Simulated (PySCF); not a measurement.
The aim was a calculation of H11Si6, charge +1, singlet, at a GFN2-xTB geometry (a state made from the parent by changing its charge) with MN15/STO-3G (PySCF).

PySCF was given this input:
```python
from pyscf import gto, scf, dft

mol = gto.M(
    atom='''
Si   -2.04901802    0.20072302    0.80734284
Si   -0.95959019    2.03505741   -0.20882955
Si    1.35409127    1.81175111    0.22204563
Si    2.18719189   -0.30706964   -0.38802803
Si    0.48168082   -1.77185098   -1.07650736
Si   -1.10397045   -1.97047757    0.66781326
H    -2.61405308    0.31126370    1.13454115
H    -1.66889464    3.27551364    0.12877108
H    -1.29129004    1.77671989   -1.62266083
H     1.45942210    1.99539416    1.67885026
H     2.05151611    2.94815892   -0.38010287
H     3.24661073   -0.18574498   -1.39049341
H     2.80793947   -0.90364965    0.80277078
H     0.88546617   -3.09670735   -1.54444182
H    -0.28542767   -1.16915230   -2.18511118
H    -0.45712461   -2.10108139    1.98596342
H    -2.18896105   -2.95968697    0.65828942
''',
    basis='sto-3g',
    charge=1,
    verbose=4,
)

mf = dft.RKS(mol)
mf.xc = 'mn15'
mf.kernel()
```

Output, abridged:

```
PySCF version 2.14.0

[INPUT] verbose = 4
[INPUT] num. atoms = 17
[INPUT] num. electrons = 94
[INPUT] charge = 1
[INPUT] spin (= nelec alpha-beta = 2S) = 0
[INPUT] symmetry False subgroup None
[INPUT] Mole.unit = angstrom
[INPUT] Symbol           X                Y                Z      unit          X                Y                Z       unit  Magmom
[...]
nuclear repulsion = 667.034637733098
number of shells = 41
number of NR pGTOs = 195
number of NR cGTOs = 65
basis = sto-3g
ecp = {}

******** <class 'pyscf.dft.rks.RKS'> ********
method = RKS
initial guess = minao
damping factor = 0
level_shift factor = 0
DIIS = <class 'pyscf.scf.diis.CDIIS'>
diis_start_cycle = 1
diis_space = 8
diis_damp = 0
SCF conv_tol = 1e-09
SCF conv_tol_grad = None
SCF max_cycles = 50
direct_scf = True
direct_scf_tol = 1e-13
XC library pyscf.dft.libxc version 7.1.2
    S. Lehtola, C. Steigemann, M. J. T. Oliveira, and M. A. L. Marques,  SoftwareX 7, 1–5 (2018)
XC functionals = mn15
    H. S. Yu, X. He, S. L. Li, and D. G. Truhlar,  Chem. Sci. 7, 5032–5051 (2016)
    H. S. Yu, X. He, S. L. Li, and D. G. Truhlar,  Chem. Sci. 7, 5032–5051 (2016)
radial grids:
    Treutler-Ahlrichs [JCP 102, 346 (1995); DOI:10.1063/1.469408] (M4) radial grids

becke partition: Becke, JCP 88, 2547 (1988); DOI:10.1063/1.454033
pruning grids: <function nwchem_prune>
grids dens level: 3
symmetrized grids: False
atomic radii adjust function: <function treutler_atomic_radii_adjust>
small_rho_cutoff = 0
Set gradient conv threshold to 3.16228e-05
Initial guess from minao.
tot grids = 222968
init E= -1717.25010576123
[...]
cycle= 1 E= -1717.05772159982  delta_E= 0.192  |g|= 0.22  |ddm|=  4.9
[...]
cycle= 2 E= -1717.0775140126  delta_E= -0.0198  |g|= 0.127  |ddm|= 0.875
[...]
cycle= 3 E= -1717.08678519979  delta_E= -0.00927  |g|= 0.0228  |ddm|= 0.363
[...]
cycle= 4 E= -1717.08702865053  delta_E= -0.000243  |g|= 0.00717  |ddm|= 0.0693
[...]
cycle= 5 E= -1717.0870528688  delta_E= -2.42e-05  |g|= 0.00101  |ddm|= 0.0173
[...]
cycle= 6 E= -1717.08705366433  delta_E= -7.96e-07  |g|= 0.000196  |ddm|= 0.00324
[...]
cycle= 7 E= -1717.0870537245  delta_E= -6.02e-08  |g|= 6.26e-05  |ddm|= 0.0012
[...]
cycle= 8 E= -1717.08705372789  delta_E= -3.39e-09  |g|= 1.5e-05  |ddm|= 0.000262
[...]
cycle= 9 E= -1717.08705372809  delta_E= -1.97e-10  |g|= 2.63e-06  |ddm|= 5.73e-05
[...]
Extra cycle  E= -1717.08705372809  delta_E= 5e-12  |g|= 1.11e-06  |ddm|= 1.36e-05
converged SCF energy = -1717.08705372809
```

Question: What went wrong, and how is it mended?

Answer: Atom 7 was placed far too close to atom 1. The run ends without an error, but with the wrong result: -1717.08705 Eh against -1718.14755 Eh for the correct input (665.5 kcal/mol). Signs: nuclear repulsion 667.03 Eh in place of 659.10 Eh. Mend: move it back to a bonding distance.
```diff
-H    -2.61405308    0.31126370    1.13454115
+H    -3.30465148    0.44636898    1.53445020
```
